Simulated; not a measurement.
`C[Si]1(Cl)CS1` and `OC[Si]1(Cl)CS1` differ in one atom or group.

PBE0-D4/def2-TZVP geometries, multiplicity 1. Each molecule was computed in one conformer, which needn't be the lowest.

```csv
property,`C[Si]1(Cl)CS1`
HOMO energy (PBE0/def2-TZVPP) / eV,-7.07
size of the dipole moment (PBE/def2-TZVPP) / D,2.24
HOMO–LUMO gap (PBE/def2-TZVPP) / eV,4.88
LUMO energy (PBE0/def2-TZVPP) / eV,-0.02
HOMO–LUMO gap (ωB97M-V/def2-TZVPP) / eV,11.14
size of the dipole moment (ωB97M-V/def2-TZVPP) / D,2.32
```

What does the change do to each property? (Best estimate.)

Computed: 
```tsv
property	`OC[Si]1(Cl)CS1`	shift
HOMO energy (PBE0/def2-TZVPP) / eV	-7.42	-0.35
size of the dipole moment (PBE/def2-TZVPP) / D	0.75	-1.49
HOMO–LUMO gap (PBE/def2-TZVPP) / eV	5.01	0.13
LUMO energy (PBE0/def2-TZVPP) / eV	-0.24	-0.22
HOMO–LUMO gap (ωB97M-V/def2-TZVPP) / eV	11.31	0.17
size of the dipole moment (ωB97M-V/def2-TZVPP) / D	0.87	-1.45
```

With PBE0 the HOMO falls by 0.35 eV and the LUMO falls by 0.22 eV, so the gap widens by about 0.13 eV. PBE moves the HOMO by -0.35 eV and ωB97M-V by -0.34 eV. Dipoles are sizes alone; their direction can turn.

Positive LUMOs are unbound, so they and the gaps depend on the basis.

Wall-clock times of runs on species here (10 to 11 atoms): PBE0-D4/def2-TZVPP single point (2 runs), 4.1 to 31 s each; wB97M-V/def2-TZVPP single point (2 runs), 14 to 79 s each; PBE0-D4/def2-TZVP relaxation (2 runs), 32 s to 4.9 min each. They ran on 4 threads of Arm Neoverse V1 or Intel Xeon at 2.5 GHz. The hosts were shared, so the times are rough. The program was a development build.
